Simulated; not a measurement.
Correlation energies from several functionals, in hartree. Species: K4+ [Ne] 3s2 3p3; C2+ [He] 2s2; Al+ [Ne] 3s2; Mt4+ [Rn] 5f14 6d5; N [He] 2s2 2p3. Calculated with a radial shooting solver on a logarithmic mesh with Libxc functionals: non-relativistic Kohn-Sham, PBE, spin-polarised, spherical densities, point nucleus. Every spin shell is full or empty, so the densities are truly spherical. Functionals are evaluated on that one density, not self-consistently.

\begin{tabular}{lrrrrr}
functional & K4+ & C2+ & Al+ & Mt4+ & N \\ \hline
PW92 & -1.2617 & -0.27400 & -0.93079 & -11.601 & -0.42616 \\
PZ & -1.2547 & -0.27374 & -0.92838 & -11.612 & -0.42060 \\
Wigner & -0.71596 & -0.19954 & -0.61587 & -5.6431 & -0.26713 \\
PBEsol & -0.67496 & -0.11808 & -0.50049 & -7.7940 & -0.21466 \\
LYP & -0.63292 & -0.11461 & -0.48156 & -5.9026 & -0.19242 \\
P86 & -0.65935 & -0.10780 & -0.48060 & -7.8343 & -0.19573 \\
PW91 & -0.63821 & -0.10874 & -0.46600 & -7.5027 & -0.19689 \\
AM05 & -1.1451 & -0.24033 & -0.83760 & -11.013 & -0.37988 \\
TPSS & -0.57968 & -0.097704 & -0.42738 & -7.0079 & -0.18346 \\
revTPSS & -0.59263 & -0.10271 & -0.44018 & -7.0517 & -0.19172 \\
SCAN & -0.57419 & -0.096257 & -0.42611 & -7.0544 & -0.18043 \\
r2SCAN & -0.57998 & -0.096550 & -0.42958 & -7.0526 & -0.18149 \\
Tao-Mo & -0.52768 & -0.074511 & -0.38282 & -6.8931 & -0.15232 \\
\end{tabular}

Time and hardware: 5 timed runs behind this took 0.13 to 0.5 s of wall time each (median 0.18 s), on one thread (processor not recorded).
